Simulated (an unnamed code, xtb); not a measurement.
Zero-point energy: GFN2-xTB against B3LYP (VWN5) for 11 period-4 main-group species (kcal/mol; each level at its own relaxed geometries; xtb for GFN2-xTB; the unnamed code for the rest; where no basis is named, def2-TZVP; DFT functionals carry a dispersion term only where D3 is named).

| species | quantity | GFN2-xTB |
|---|---|---|
| Ge(OH)4 (SMILES [OH][Ge]([OH])([OH])[OH]), singlet | harmonic zero-point energy | 31.89 |
| [GeH5O4]+ (SMILES [OH][Ge]([OH])([OH])[OH2+]), singlet | harmonic zero-point energy | 37.62 |
| Ga2H2O, [Ga][O][GaH2] (C2v), singlet | harmonic zero-point energy | 8.51 |
| SiBr2, singlet | harmonic zero-point energy | 1.20 |
| GaBr3, singlet | harmonic zero-point energy | 1.51 |
| Ga(Me)3 (SMILES [CH3][Ga]([CH3])[CH3]), singlet | harmonic zero-point energy | 63.60 |
| digermane (SMILES [GeH3][GeH3]), singlet | harmonic zero-point energy | 27.18 |
| GaF3, singlet | harmonic zero-point energy | 2.54 |
| Ga2(mu-H)2F4, singlet | harmonic zero-point energy | 11.75 |
| [Ge3H7]+, singlet | harmonic zero-point energy | 29.94 |
| trigermane (SMILES [GeH3][GeH2][GeH3]), singlet | harmonic zero-point energy | 36.21 |

Task: In which direction, and by how much, should these GFN2-xTB values differ from B3LYP (VWN5)?

Result: Over these rows GFN2-xTB lies above B3LYP (VWN5) in 0 and below it in 11. Mean signed difference -2.09 kcal/mol (median -2.47), mean absolute 2.09 kcal/mol. Range: -3.82 ([GeH5O4]+ (SMILES [OH][Ge]([OH])([OH])[OH2+]), singlet) to -0.08 (SiBr2, singlet); the mean absolute value is 8.4 % of the mean B3LYP (VWN5) value.

| species | quantity | GFN2-xTB | PBE | B3LYP (VWN5) | GFN2-xTB − B3LYP (VWN5) |
|---|---|---|---|---|---|
| Ge(OH)4 (SMILES [OH][Ge]([OH])([OH])[OH]), singlet | harmonic zero-point energy | 31.89 | 33.48 | 34.36 | -2.47 |
| [GeH5O4]+ (SMILES [OH][Ge]([OH])([OH])[OH2+]), singlet | harmonic zero-point energy | 37.62 | 40.50 | 41.45 | -3.82 |
| Ga2H2O, [Ga][O][GaH2] (C2v), singlet | harmonic zero-point energy | 8.51 | 9.85 | 10.16 | -1.66 |
| SiBr2, singlet | harmonic zero-point energy | 1.20 | 1.27 | 1.28 | -0.08 |
| GaBr3, singlet | harmonic zero-point energy | 1.51 | 1.64 | 1.66 | -0.16 |
| Ga(Me)3 (SMILES [CH3][Ga]([CH3])[CH3]), singlet | harmonic zero-point energy | 63.60 | 64.78 | 66.31 | -2.71 |
| digermane (SMILES [GeH3][GeH3]), singlet | harmonic zero-point energy | 27.18 | 27.96 | 28.72 | -1.55 |
| GaF3, singlet | harmonic zero-point energy | 2.54 | 3.71 | 3.85 | -1.32 |
| Ga2(mu-H)2F4, singlet | harmonic zero-point energy | 11.75 | 14.40 | 14.89 | -3.15 |
| [Ge3H7]+, singlet | harmonic zero-point energy | 29.94 | 32.38 | 33.44 | -3.50 |
| trigermane (SMILES [GeH3][GeH2][GeH3]), singlet | harmonic zero-point energy | 36.21 | 37.70 | 38.74 | -2.53 |

B3LYP (VWN5) is itself an approximate functional, so these are differences between two approximations. How the rows were picked: each rests on the lowest structure that B3LYP (VWN5) found for a species, here main-group singlets alone, and only if it has the bonds drawn (isomer and cluster sets apart). 13 such values of this class stand on points that pass the checks (modes over 15 cm⁻¹, clear bonding, no singlet with degenerate open orbitals and, where defined, T1 under 0.022 for singlets or 0.03 for open shells and <S²> within 0.1 of the pure value); species with a large T1 in CCSD(T) are not taken. For 11 of them GFN2-xTB reaches like points (same bonds, angles within 12°, torsions within 30°, angle sums at three-coordinate atoms within 8°) that pass too; the other 2 are left out, so the spread may be understated. All of them are shown. Differences are taken before rounding.
